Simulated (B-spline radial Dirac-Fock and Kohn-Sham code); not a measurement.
Compton profile of Lr⁶³⁺

System: Lr⁶³⁺, configuration 1s2 2s2 2p6 3s2 3p6 3d10 4s2 4p6 4d4.

Calculated with a radial atomic solver, using the impulse approximation on Dirac-Fock orbitals of the configuration average with a finite nucleus. pz is in atomic units of momentum; subshell profiles are per electron, for a selection of subshells; open shells are spread over both j values by their weights.

| pz | J total | J 1s1/2 | J 2p1/2 | J 4d5/2 |
| --- | --- | --- | --- | --- |
| 0 | 1.297 | 0.00613 | 0.0105 | 0.0430 |
| 0.67 | 1.293 | 0.00613 | 0.0105 | 0.0430 |
| 0.99 | 1.289 | 0.00613 | 0.0105 | 0.0430 |
| 1.4 | 1.281 | 0.00613 | 0.0105 | 0.0430 |
| 2.1 | 1.260 | 0.00613 | 0.0105 | 0.0430 |
| 3.1 | 1.217 | 0.00612 | 0.0105 | 0.0429 |
| 4.5 | 1.128 | 0.00611 | 0.0105 | 0.0421 |
| 6.7 | 0.9441 | 0.00608 | 0.0105 | 0.0374 |
| 9.7 | 0.7012 | 0.00602 | 0.0104 | 0.0236 |
| 14 | 0.4817 | 0.00590 | 0.0102 | 0.00692 |
| 21 | 0.2801 | 0.00563 | 0.00949 | 0.00277 |
| 31 | 0.1314 | 0.00512 | 0.00758 | 0.00170 |
| 45 | 0.05448 | 0.00427 | 0.00463 | 0.000354 |
| 66 | 0.01973 | 0.00303 | 0.00188 | 3.22e-05 |
| 96 | 0.007250 | 0.00173 | 0.000535 | 1.94e-06 |
| 140 | 0.002559 | 0.000770 | 0.000120 | < 1e-6 |

J(0) = 1.297. The 4p3/2 subshell gives the largest part, 18 %.

Mean momentum ⟨p⟩ by subshell (a.u.): 1s1/2 142, 2s1/2 50.1, 2p1/2 64.2, 2p3/2 47.3, 3s1/2 24.6, 3p1/2 29.1, 3p3/2 24.2, 3d3/2 28.8, 3d5/2 27.5, 4s1/2 14.7, 4p1/2 16.5, 4p3/2 14.7, 4d3/2 16.6, 4d5/2 16.1.
